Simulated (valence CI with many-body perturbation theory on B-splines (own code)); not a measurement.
Results of a calculation; reference values are marked as such.
# Hyperfine factors and g values of Cm⁸⁹⁺

Method: valence CI with perturbative core correlation (CI+MBPT): five valence electrons over a frozen Dirac-Fock core [He], radial functions for each j: 11 s, 11 p, 10 d, 8 f, 5 g, 2 h, with the one-electron correlation potential Σ1 (screened to all orders), the two-electron term Σ2, the three-electron term Σ3, Breit, model QED; selected single and double excitations, second order for the rest, scaled by the run's own slope (own B-spline code, finite nucleus).

The last digits are not significant, and no measured levels were compared; by estimate large intervals hold to a few tenths of a per cent, small ones and those within an open d or f shell to about a per cent. Among the levels kept, up to 7600 cm⁻¹ of a level comes from second order outside the variational space, and about a tenth of that is noise between levels of different J, which matters for small intervals.

A/g_I is the dipole constant over the nuclear g factor μ/I (μ in nuclear magnetons, uniformly magnetised nucleus), B/Q the quadrupole constant per barn. Both hold the static response of the core; the bare values leave it out. Large factors of s and p1/2 electrons are usually good to 5 to 10 %; those of open d and f shells near neutrality can be off by tens of per cent, and small factors of p3/2, d and f electrons come from cancelling terms and can be off by a factor of two or in sign, in half-filled shells by more. B is blank for J = 1/2, where it vanishes, and for nearly pure S terms. Energies count from the lowest level.

Levels are named by their leading jj configuration (3d3/2^4 stands for four electrons in 3d with j = 3/2), which in mixed levels can hold well under half, so a name can repeat and another be missing. Letters in brackets count levels of one name in rising energy.

```csv
Level,E (eV),g,A/g_I (MHz),A/g_I bare,B/Q (MHz/b),B/Q bare
(2s^2 2p1/2^2 2p3/2) J=3/2,0,1.277,1960000,2000000,4060000,4070000
(2s^2 2p1/2 2p3/2^2) J=3/2,4882,1.411,-3990000,-3930000,111000,112000
(2s^2 2p1/2 2p3/2^2) J=5/2,4902,1.132,7940000,7950000,-8600,-8610
(2s^2 2p1/2 2p3/2^2) J=1/2,4987,0.572,3.18e+07,3.17e+07,,
(2s 2p1/2^2 2p3/2^2) J=5/2,5419,1.405,1.94e+07,1.93e+07,265000,266000
(2s 2p1/2^2 2p3/2^2) J=1/2,5575,1.928,8.93e+07,8.84e+07,,
(2s 2p1/2^2 2p3/2^2) J=3/2,5577,1.144,-1.55e+07,-1.53e+07,-226000,-226000
(2s^2 2p3/2^3) J=3/2,9890,1.266,1990000,2030000,-4190000,-4200000
(2s 2p1/2 2p3/2^3) J=3/2 [a],10349,1.571,1.94e+07,1.92e+07,-3200000,-3210000
(2s 2p1/2 2p3/2^3) J=5/2,10392,1.255,2.55e+07,2.53e+07,-4390000,-4390000
(2s 2p1/2 2p3/2^3) J=1/2,10502,1.306,-3.72e+07,-3.68e+07,,
(2s 2p1/2 2p3/2^3) J=3/2 [b],10504,0.964,148000,276000,-1520000,-1520000
(2p1/2^2 2p3/2^3) J=3/2,11096,1.272,1880000,1960000,-4100000,-4110000
(2s^2 2p1/2^2 3s) J=1/2,14604,1.968,2.58e+07,2.56e+07,,
(2s^2 2p1/2^2 3p1/2) J=1/2,14768,0.627,9660000,9640000,,
(2s 2p3/2^4) J=1/2,15427,1.882,9.00e+07,8.91e+07,,
(2p1/2 2p3/2^4) J=1/2,16029,0.572,3.20e+07,3.18e+07,,
(2s^2 2p1/2^2 3p3/2) J=3/2,16224,1.308,599000,614000,1300000,1300000
(2s^2 2p1/2^2 3d3/2) J=3/2,16345,0.772,345000,345000,238000,239000
(2s^2 2p1/2^2 3d5/2) J=5/2,16688,1.176,117000,117000,233000,235000
(2s^2 2p1/2 2p3/2 3s) J=3/2 [a],19522,1.630,3700000,3690000,2670000,2670000
(2s^2 2p1/2 2p3/2 3s) J=1/2,19536,1.272,-1.60e+07,-1.58e+07,,
(2s^2 2p1/2 2p3/2 3s) J=5/2,19539,1.272,1.28e+07,1.27e+07,4030000,4040000
(2s^2 2p1/2 2p3/2 3s) J=3/2 [b],19550,0.915,7470000,7510000,2290000,2290000
(2s^2 2p1/2 2p3/2 3p1/2) J=1/2,19680,1.714,-1.06e+07,-1.05e+07,,
(2s^2 2p1/2 2p3/2 3p1/2) J=3/2 [a],19685,1.095,5950000,5960000,808000,809000
(2s^2 2p1/2 2p3/2 3p1/2) J=5/2,19695,1.007,9530000,9530000,4020000,4030000
(2s^2 2p1/2 2p3/2 3p1/2) J=3/2 [b],19771,1.271,3090000,3120000,4090000,4090000
(2s 2p1/2^2 2p3/2 3s) J=5/2,20003,1.547,2.42e+07,2.41e+07,4090000,4100000
(2s 2p1/2^2 2p3/2 3s) J=3/2 [a],20047,1.377,2.71e+07,2.69e+07,2150000,2160000
(2s 2p1/2^2 2p3/2 3s) J=1/2,20143,0.815,-3.52e+07,-3.48e+07,,
(2s 2p1/2^2 2p3/2 3s) J=3/2 [b],20159,1.351,-8360000,-8200000,2930000,2940000
(2s 2p1/2^2 2p3/2 3p1/2) J=5/2,20177,1.282,2.10e+07,2.09e+07,4050000,4060000
(2s 2p1/2^2 2p3/2 3p1/2) J=3/2 [a],20179,1.606,2.69e+07,2.67e+07,2820000,2830000
(2s 2p1/2^2 2p3/2 3p1/2) J=1/2,20305,1.256,-2.98e+07,-2.94e+07,,
(2s 2p1/2^2 2p3/2 3p1/2) J=3/2 [b],20306,0.944,-1.03e+07,-1.01e+07,2230000,2230000
(2s^2 2p1/2 2p3/2 3p3/2) J=5/2 [a],21126,1.390,-2980000,-2940000,4450000,4450000
(2s^2 2p1/2 2p3/2 3p3/2) J=1/2 [a],21130,1.540,-8930000,-8880000,,
(2s^2 2p1/2 2p3/2 3p3/2) J=3/2 [a],21135,1.071,1.08e+07,1.07e+07,-2500000,-2510000
(2s^2 2p1/2 2p3/2 3p3/2) J=7/2,21138,1.188,5670000,5690000,5370000,5370000
```

The calculation behind this took 2.6 min on one thread of Arm Neoverse V1. The host was shared with other jobs, which can slow a run.
